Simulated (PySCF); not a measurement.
Ligand exchange on a metal centre used in film growth or etching (Hf Cl-F). Gas-phase values, no solvent.

Quantity: redistribution energy (mixed species minus the weighted end members), in kcal/mol.

Level 1: TPSSh-D3(BJ)/def2-TZVP // r2SCAN-D4/def2-SVP (PySCF)
Level 2: BP86/6-31G* (LANL2DZ on Hf) // r2SCAN-D4/def2-SVP (PySCF)
Level 3: PBE/6-31G* (LANL2DZ on Hf) // r2SCAN-D4/def2-SVP (PySCF)
Level 4: frozen-core MP2/6-31G* (LANL2DZ on Hf) // r2SCAN-D4/def2-SVP (PySCF)

```json
[
 {"species": "1 of 4 Cl replaced by F: [Hf(Cl)3(F)]", "level 1": "0.08", "level 2": "-0.94", "level 3": "-0.97", "level 4": "0.75"},
 {"species": "2 of 4 Cl replaced by F: [Hf(Cl)2(F)2]", "level 1": "0.04", "level 2": "-1.44", "level 3": "-1.47", "level 4": "0.62"},
 {"species": "3 of 4 Cl replaced by F: [Hf(Cl)(F)3]", "level 1": "-0.03", "level 2": "-1.29", "level 3": "-1.31", "level 4": "0.12"}
]
```
